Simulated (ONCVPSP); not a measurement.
**Building the ONCV potential for Th (Z = 90) (LDA (Perdew-Zunger), scalar-relativistic).**

Input for ONCVPSP 4.0.1:

```
# ATOM AND REFERENCE CONFIGURATION
# atsym  z   nc   nv     iexc    psfile
  Th 90.00   13    4        3      upf
#
#   n    l    f
    1    0    2.00
    2    0    2.00
    2    1    6.00
    3    0    2.00
    3    1    6.00
    3    2   10.00
    4    0    2.00
    4    1    6.00
    4    2   10.00
    4    3   14.00
    5    0    2.00
    5    1    6.00
    5    2   10.00
    6    0    2.00
    6    1    6.00
    6    2    2.00
    7    0    0.50
#
# PSEUDOPOTENTIAL AND OPTIMIZATION
# lmax
    3
#
#   l,   rc,      ep,       ncon, nbas, qcut
    0    2.00    0.00    4    8    5.90
    1    0.75    0.00    4    8   13.10
    2    2.65    0.00    4    9    3.80
    3    2.55    0.10    4    7    4.20
#
# LOCAL POTENTIAL
# lloc, lpopt,  rc(5),   dvloc0
    4    5    0.55    2.00
#
# VANDERBILT-KLEINMAN-BYLANDER PROJECTORs
# l, nproj, debl
    0    2    1.40
    1    2    3.20
    2    2    2.30
    3    2    1.60
#
# MODEL CORE CHARGE
# icmod, fcfact, rcfact
    1    0.30    0.00
#
# LOG DERIVATIVE ANALYSIS
# epsh1, epsh2, depsh
   -4.00    5.00    0.02
#
# OUTPUT GRID
# rlmax, drl
    6.00    0.01
#
# TEST CONFIGURATIONS
# ncnf
    4
# nvcnf
#   n    l    f
    4
    6    0    2.00
    6    1    6.00
    6    2    2.00
    7    0    2.00
#
    4
    6    0    2.00
    6    1    6.00
    6    2    2.00
    7    0    1.00
#
    4
    6    0    2.00
    6    1    6.00
    6    2    2.00
    7    0    0.00
#
    5
    6    0    2.00
    6    1    6.00
    6    2    1.00
    7    0    1.00
    5    3    1.00
#
```

Command:

```bash
oncvpsp.x < Th.dat > Th.out
```

The program printed (shortened: citation, most of the input echo, consistency checks and plot data are left out):

```
ONCVPSP  (Optimized Norm-Conservinng Vanderbilt PSeudopotential)
scalar-relativistic version 4.0.1

#   n    l    f        energy (Ha)
    1    0    2.00    -4.0420949E+03
    2    0    2.00    -7.4987077E+02
    2    1    6.00    -6.2751897E+02
    3    0    2.00    -1.8819221E+02
    3    1    6.00    -1.5405326E+02
    3    2   10.00    -1.2346941E+02
    4    0    2.00    -4.7547179E+01
    4    1    6.00    -3.6388804E+01
    4    2   10.00    -2.4840495E+01
    4    3   14.00    -1.2467477E+01
    5    0    2.00    -1.0762942E+01
    5    1    6.00    -7.3518483E+00
    5    2   10.00    -3.6919639E+00
    6    0    2.00    -2.0435031E+00
    6    1    6.00    -1.2074870E+00
    6    2    2.00    -4.3751713E-01
    7    0    0.50    -4.5834619E-01

Reference configufation results
  iterations    25
  all-electron total energy (Ha)   -2.64338043D+04

Begin loop to  construct optimized pseudo wave functions
and semi-local pseudopoentials for all angular momenta

Calculating optimized projector #   1

 for l=   0

    Fraction of norm inside rc  0.842033
    Optimizing pswf for qcut=   5.90 a_B^-1,  ecut=  17.38 Ha
    Residual kinetic energy error=  7.56D-06 Ha
 ERROR pspot:  first pseudo wave function has node,          program will stop
 ERROR pspot: try changing psp parameters for this l
```

The run stopped because the optimised pseudo-wave of the first projector has a node, so the radial equation cannot be inverted for a potential.

The run took about 0.17 s on one core of a shared server CPU.
